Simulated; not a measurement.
Reactions of CH$_{4}$ClO$_{2}$Sb, SMILES `OC(Cl)[O][SbH2]`.

Program: an electronic-structure code. Geometries: PBE0-D4/def2-TZVP. ΔE: electronic, gas phase. CCSD(T)/CBS adds triple-zeta CCSD(T) − MP2 to the extrapolated MP2 energy (def2 sets, frozen cores). This one scheme is used for every species, atoms too. For atomizations the MP2-based limit and the directly extrapolated one differ by several kJ/mol either way, and by 10 to 25 for some Ge, Se and Sn compounds, so smaller differences from it don't rank the levels. Open shells (•) are unrestricted, without spin–orbit coupling. Spin–orbit coupling would lower the free atoms: a little for C, Cl, O. def2 core potentials past Kr. Bonds to Sb are less sure, by a few kJ/mol each and by 10 to 20 or more in all where they break to atoms, as the def2 sets lack core-valence functions. One conformer a species, not always the lowest.

Question: Order these by ΔE at CCSD(T)/CBS, lowest first. (Estimate.)
A. `OC(Cl)[O][SbH2]` → C• + Cl• + 4 H• + 2 O• + Sb•
B. `OC(Cl)[O][SbH2]` + `C[SiH2]F` → `F[SiH2][SbH2]` + `COC(O)Cl`
C. `OC(Cl)[O][SbH2]` + `CNC` → `C[N](C)[SbH2]` + `OC(O)Cl`
D. `OC(Cl)[O][SbH2]` + `CBN` → `N[BH][SbH2]` + `COC(O)Cl`
E. `OC(Cl)[O][SbH2]` + CH₃OH → `COC(O)Cl` + `[OH][SbH2]`
F. `OC(Cl)[O][SbH2]` + `CCN` → `CC[NH][SbH2]` + `OC(O)Cl`

Answer: E (-0.02 eV), F (+0.22 eV), C (+0.35 eV), B (+0.74 eV), D (+0.88 eV), A (+29.90 eV).

Largest T1 diagnostic: 0.014, for `[OH][SbH2]`.

Wall-clock times of runs on species here (5 to 12 atoms): PBE0-D4/def2-TZVP relaxation (13 runs), 6 to 54 s each; PBE0-D4/def2-TZVP vibrational analysis (12 runs), 27 s to 2.8 min each. They ran on 2 to 4 threads of various AMD EPYC and Arm Neoverse processors (where recorded). Some hosts were shared, and the program was a development build.
